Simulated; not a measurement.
Gas-phase electronic energies from the program, PBE0-D4/def2-TZVP geometries. CBS: MP2 limit from def2 TZ/QZ plus the TZ coupled-cluster correction, frozen cores. Elements past krypton have def2 core potentials. For Br, Sn outer-core shells are correlated without core-valence functions, which leaves a few kJ/mol of doubt a bond. Scalar relativity is left out up to krypton. Each species was taken in one conformer, which may not be the lowest.

`[NH2][Sn][Cl]` + `CCB(S)Br` → `C[CH2][Sn][Cl]` + `NB(S)Br`  (redistribution)

```csv
species,CCSD(T)/def2-TZVPP energy (Eh)
`[NH2][Sn][Cl]`,-729.33479
`CCB(S)Br`,-3074.98154
`C[CH2][Sn][Cl]`,-752.50328
`NB(S)Br`,-3051.82150
```

(1) Work out ΔE.

Largest T1 diagnostic among the species: 0.016.

Answers

(1) ΔE = (-752.50328) + (-3051.82150) − (-729.33479) − (-3074.98154) = -0.00845 Eh = -0.23 eV. CCSD(T)/CBS gives -0.20 eV.

From PBE to PBE0 (25 % exact exchange), in def2-TZVPP and without D4, ΔE moves by −0.05 eV. In def2-TZVPP, CCSD(T) changes the Hartree–Fock value by +0.07 eV (the triples alone add +0.02 eV) and MP2 changes it by +0.08 eV.

Wall times of runs on species here (5 to 11 atoms): PBE0-D4/def2-TZVPP single point (4 runs), 1.2 to 4.5 s each on 2 to 4 threads; PBE0-D4/def2-TZVP vibrational analysis (3 runs), 30 s to 3.9 min each on 4 threads. They ran on AMD EPYC 7R13 or Arm Neoverse V1. The hosts were shared, and the program was a development build.
